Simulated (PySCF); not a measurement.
Calculation: M06-2X/def2-TZVP // PBE0-D3(BJ)/def2-TZVP (PySCF).

```python
import json, numpy as np
from pyscf import gto, dft
from fastk import lowrank_exchange
atoms = """
F     -0.632670     1.127730     0.000186
B      0.040066    -0.000104    -0.000006
F     -0.638514    -1.124432    -0.000110
H      1.231119    -0.003194    -0.000070
"""
def scf(charge, spin, dm0=None):
    mol = gto.M(atom=atoms, basis='def2-tzvp', ecp={}, charge=charge, spin=spin, verbose=4, max_memory=3780)
    mf = dft.KS(mol, xc='m062x').density_fit(auxbasis="def2-universal-jkfit")
    mf.grids.level = 4
    mf.conv_tol = 1e-8
    mf.max_cycle = 60
    mf.kernel(dm0)
    if not mf.converged:
        mf = mf.newton().run(mf.mo_coeff, mf.mo_occ).undo_soscf()
    return mf
mf = scf(0, 0)
lowrank_exchange(mf)  # same exchange matrices as the stock routine, built faster for response steps
e, occ = np.ravel(mf.mo_energy), np.ravel(mf.mo_occ)
ev = 27.211386245988
occupied, empty = np.sort(e[occ > 0]) * ev, np.sort(e[occ == 0]) * ev
print("highest occupied levels (eV):", np.round(occupied[-6:], 3))
print("lowest empty levels (eV):", np.round(empty[:6], 3))
res = dict(converged=bool(mf.converged), energy=mf.e_tot, dispersion=float(mf.get_dispersion()) if mf.do_disp() else 0.0, nlc=bool(mf.do_nlc()), nao=mf.mol.nao, cycles=mf.cycles,
           occupied=occupied[-8:].tolist(), empty=empty[:8].tolist(), dipole=mf.dip_moment().tolist(), s2=float(mf.spin_square()[0]),
           mulliken=mf.mulliken_pop(verbose=3)[1].tolist(), meta_lowdin=mf.mulliken_meta(verbose=3)[1].tolist())
mf.grids = dft.gen_grid.Grids(mf.mol).set(level=2).build()  # coarser grid for the response steps
for singlet, n in ((True, 6), (False, 3)):
    td = mf.TDA(); td.singlet = singlet; td.nstates = n; td.conv_tol = 1e-4; td.kernel(); td.analyze(verbose=3)
    res["singlets" if singlet else "triplets"] = dict(e=(td.e * ev).tolist(), converged=np.ravel(td.converged).tolist(), f=td.oscillator_strength().tolist() if singlet else None)
json.dump(res, open("result.json", "w"))
```

Output (fastk is a local helper that only speeds up exchange builds; the second block of atomic charges is the meta-Löwdin one):

```
nuclear repulsion = 61.888856420391
number of shells = 37
number of NR pGTOs = 146
number of NR cGTOs = 99
basis = def2-tzvp
ecp = {}

******** <class 'pyscf.df.df_jk.DFRKS'> ********
method = DFRKS
initial guess = minao
damping factor = 0
level_shift factor = 0
DIIS = <class 'pyscf.scf.diis.CDIIS'>
diis_start_cycle = 1
diis_space = 8
diis_damp = 0
SCF conv_tol = 1e-08
SCF conv_tol_grad = None
SCF max_cycles = 60
direct_scf = False
XC library pyscf.dft.libxc version 7.1.2
    S. Lehtola, C. Steigemann, M. J. T. Oliveira, and M. A. L. Marques,  SoftwareX 7, 1–5 (2018)
XC functionals = m062x
    Y. Zhao and D. G. Truhlar,  Theor. Chem. Acc. 120, 215 (2008)
    Y. Zhao and D. G. Truhlar,  Theor. Chem. Acc. 120, 215 (2008)
radial grids:
    Treutler-Ahlrichs [JCP 102, 346 (1995); DOI:10.1063/1.469408] (M4) radial grids

becke partition: Becke, JCP 88, 2547 (1988); DOI:10.1063/1.454033
grids dens level: 4
symmetrized grids: False
small_rho_cutoff = 0
Initial guess from minao.
tot grids = 101488
******** <class 'pyscf.df.df.DF'> ********
auxbasis = def2-universal-jkfit
init E= -225.453044672109
  HOMO = -0.439872051809701  LUMO = -0.0160660746360328  gap/eV = 11.53235
cycle= 1 E= -225.222858914065  delta_E= 0.23  |g|= 0.549  |ddm|= 1.52
  HOMO = -0.44271455958796  LUMO = 0.00944461623718595  gap/eV = 12.30388
cycle= 2 E= -225.217640963024  delta_E= 0.00522  |g|= 0.647  |ddm|= 0.502
  HOMO = -0.464066159297488  LUMO = 0.0162563965772442  gap/eV = 13.07024
cycle= 3 E= -225.274480313465  delta_E= -0.0568  |g|= 0.0227  |ddm|= 0.234
  HOMO = -0.45813549249208  LUMO = 0.0218405387470391  gap/eV = 13.06081
cycle= 4 E= -225.274606925784  delta_E= -0.000127  |g|= 0.00727  |ddm|= 0.0249
  HOMO = -0.459487007619614  LUMO = 0.0206229195845822  gap/eV = 13.06446
cycle= 5 E= -225.274619679351  delta_E= -1.28e-05  |g|= 0.000898  |ddm|= 0.00762
  HOMO = -0.459483866834251  LUMO = 0.0207065016278491  gap/eV = 13.06665
cycle= 6 E= -225.274619936401  delta_E= -2.57e-07  |g|= 0.000124  |ddm|= 0.000894
  HOMO = -0.45948925581741  LUMO = 0.020699824945531  gap/eV = 13.06661
cycle= 7 E= -225.2746199435  delta_E= -7.1e-09  |g|= 2.37e-05  |ddm|= 0.000161
  HOMO = -0.459487988554908  LUMO = 0.0207049686790057  gap/eV = 13.06672
Extra cycle  E= -225.274619943651  delta_E= -1.51e-10  |g|= 1.56e-05  |ddm|= 3.3e-05
converged SCF energy = -225.274619943651
highest occupied levels (eV): [-17.425 -16.871 -16.282 -14.805 -14.499 -12.503]
lowest empty levels (eV): [0.563 1.689 2.632 2.773 4.215 5.417]
Dipole moment(X, Y, Z, Debye):  0.99124, -0.00257, -0.00007
 ** Mulliken atomic charges  **
charge of    0F =     -0.25591
charge of    1B =      0.50434
charge of    2F =     -0.25591
charge of    3H =      0.00747
 ** Mulliken atomic charges  **
charge of    0F =     -0.29646
charge of    1B =      0.59928
charge of    2F =     -0.29646
charge of    3H =     -0.00635
tot grids = 39792

******** <class 'pyscf.tdscf.rks.TDA'> for <class 'pyscf.df.df_jk.DFRKS'> ********
nstates = 6 singlet
deg_eia_thresh = 1.000e-03
wfnsym = None
conv_tol = 0.0001
eigh lindep = 1e-12
eigh level_shift = 0
eigh max_cycle = 100

Excitation energies (eV)
[ 8.82840859 10.36305711 11.30423978 11.58120108 12.03673797 12.32872182]

** Singlet excitation energies and oscillator strengths **
Excited State   1:      8.82841 eV    140.44 nm  f=0.0658
Excited State   2:     10.36306 eV    119.64 nm  f=0.0000
Excited State   3:     11.30424 eV    109.68 nm  f=0.0509
Excited State   4:     11.58120 eV    107.06 nm  f=0.0013
Excited State   5:     12.03674 eV    103.00 nm  f=0.0843
Excited State   6:     12.32872 eV    100.57 nm  f=0.3113

******** <class 'pyscf.tdscf.rks.TDA'> for <class 'pyscf.df.df_jk.DFRKS'> ********
nstates = 3 triplet
deg_eia_thresh = 1.000e-03
wfnsym = None
conv_tol = 0.0001
eigh lindep = 1e-12
eigh level_shift = 0
eigh max_cycle = 100

Excitation energies (eV)
[ 7.87415933 10.16248212 10.75815874]

** Triplet excitation energies and oscillator strengths **
Excited State   1:      7.87416 eV    157.46 nm  f=0.0000
Excited State   2:     10.16248 eV    122.00 nm  f=0.0000
Excited State   3:     10.75816 eV    115.25 nm  f=0.0000
```

Cost: very roughly 110 core-seconds.
